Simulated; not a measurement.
What each rung costs, and what it gives

Saddle point of CH7AlO2, singlet (AlH₃O₂ ([OH][AlH][OH]) + CH₄ → CH₅AlO₂ ([CH3][Al]([OH])[OH]) + H₂; bonds formed: Al1–C6, H2–H5; bonds broken: Al1–H2, H5–C6), PBE0-D4/def2-TZVP structure:

Al1  (-0.050, 0.626, -0.030)
H2  (1.692, 0.492, 0.092)
O3  (-0.508, 1.129, -1.583)
O4  (-0.718, 1.163, 1.434)
H5  (1.189, -0.455, 0.054)
C6  (0.088, -1.449, -0.032)
H7  (-0.990, 1.937, -1.746)
H8  (-0.521, 1.991, 1.864)
H9  (0.685, -2.110, 0.600)
H10  (0.060, -1.837, -1.050)
H11  (-0.926, -1.487, 0.398)
(Å)

Barriers are electronic and count from the start structure reached by relaxing down the imaginary mode.

Basis: as named in each row; cores frozen in the correlated methods. B3LYP uses VWN-RPA correlation. Extrapolation: Hartree–Fock as exp(−7.88 √X), correlation as X^−2.97.

Times are rough, for one single point on 4 threads of a shared host (Arm Neoverse V1).

The estimate by CCSD(T) at an estimated basis limit (MP2 extrapolated from triple and quadruple zeta, plus CCSD(T) − MP2 in triple zeta) is 181.6 kJ/mol.

```tsv
method	basis	time (s)	barrier (kJ/mol)	method less estimate
HF	STO-3G	under 1	370.5	188.9
PBE-D4	STO-3G	under 1	258.5	76.9
SPW92	def2-SVP	under 1	120.5	-61.1
PBE-D4	def2-SVP	under 1	148.5	-33.1
B3LYP-D4	6-31G	under 1	220.0	38.3
PBE0-D4	def2-SVP	under 1	161.6	-20.1
SPW92	def2-TZVPP	under 1	124.1	-57.5
PBE-D4	def2-TZVPP	2	151.4	-30.2
BLYP-D4	def2-TZVPP	2	170.6	-11.1
B3LYP-D4	def2-TZVPP	2	178.0	-3.6
BHLYP-D4	def2-TZVPP	2	194.0	12.3
PBE0-D4	def2-TZVPP	2	162.8	-18.8
CAM-B3LYP-D4	def2-TZVPP	2	182.2	0.6
CCSD(T)	def2-SVP	2	196.5	14.9
r2SCAN-D4	def2-TZVPP	3	154.5	-27.2
wB97M-V	def2-SVP	3	176.0	-5.7
r2SCAN0-D4	def2-TZVPP	3	165.4	-16.2
B2PLYP	def2-TZVPP	4	183.8	2.2
PBE-QIDH	def2-TZVPP	4	175.1	-6.5
wB97X-V	def2-TZVPP	6	182.6	1.0
wB97M-V	def2-TZVPP	6	181.6	0.0
RPA on PBE	def2-TZVPP	6	186.7	5.1
B97M-V	def2-TZVPP	7	172.8	-8.9
MP2	def2-QZVPP	14	179.1	-2.5
CCSD(T)	def2-TZVPP	72	185.8	4.1
```

All methods are single points on the PBE0-D4 structures.

The T1 diagnostic stays at or below 0.012.

Labels in which every atom is bracketed show which atoms are joined, not bond orders.
